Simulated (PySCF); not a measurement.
An unknown gives this computed stick spectrum. Method: PySCF 2.14.0, density-fitted response routines, TDDFT CAM-B3LYP/def2-SVPD, vertical, gas phase, core orbitals frozen in the response. Geometries: GFN2-xTB, one conformer each. Ions are computed without counter-ions or solvent.

```tsv
state	E (eV)	f
S1	7.52	0.0054
S2	7.97	0.0014
S3	7.99	0.0019
S4	8.04	0.019
S5	8.46	0.014
S6	8.48	0.0049
S7	8.64	0.0099
S8	8.76	0.020
```

Orbital energies (eV): HOMO-3 -15.94, HOMO-2 -15.23, HOMO-1 -15.18, HOMO -14.10, LUMO -3.33, LUMO+1 -2.95, LUMO+2 -2.75.

Question: Which structure fits?
A. `C[C+]1CCCC1`
B. `C[C+](C)C1CC1`
C. `C[S+](C)(=O)CCO`
D. `C[CH+]C1=CC=CC=C1`

Answer: C. Its S1, at 7.52 eV, is the highest among the candidates; the nearest of the others has S1 at 5.44 eV. S1 is HOMO→LUMO (72%), HOMO→LUMO+3 (9%). Löwdin shares by element: HOMO oxygen 62% or more, carbon 16% or more, hydrogen 13% or more; LUMO carbon 33% or more, sulfur 29% (atoms not listed hold the other 39%). At the same level the other candidates give, for their lowest levels:
- `C[CH+]c1ccccc1`: 3.45 eV (f 0.031); 4.60 eV (f 0.510); 5.05 eV (f 0.000); 5.61 eV (f 0.000); 6.16 eV (f 0.002); T1 2.43 eV; HOMO -13.70, LUMO -7.33 eV
- `C[C+]1CCCC1`: 5.07 eV (f 0.024); 5.18 eV (f 0.005); 5.33 eV (f 0.003); 5.70 eV (f 0.008); 5.90 eV (f 0.000); T1 4.74 eV; HOMO -15.46, LUMO -7.15 eV
- `C[C+](C)C1CC1`: 5.44 eV (f 0.004); 5.89 eV (f 0.410); 6.26 eV (f 0.001); 6.64 eV (f 0.005); 6.85 eV (f 0.018); T1 4.16 eV; HOMO -15.48, LUMO -6.61 eV

The values belong to the conformer `[CH3:1][S+:2]([CH3:3])(=[O:4])[CH2:5][CH2:6][OH:7]`: C1–S2–C5–C6 83°, S2–C5–C6–O7 -55°, H–O7–C6–C5 -179°.
Triplets come from the Tamm–Dancoff approximation.

Time and hardware: 4 timed runs behind this (TDDFT CAM-B3LYP/def2-SVPD; inputs of 17 to 18 atoms) needed 27 to 74 s of wall time each, on one thread (processor not recorded).
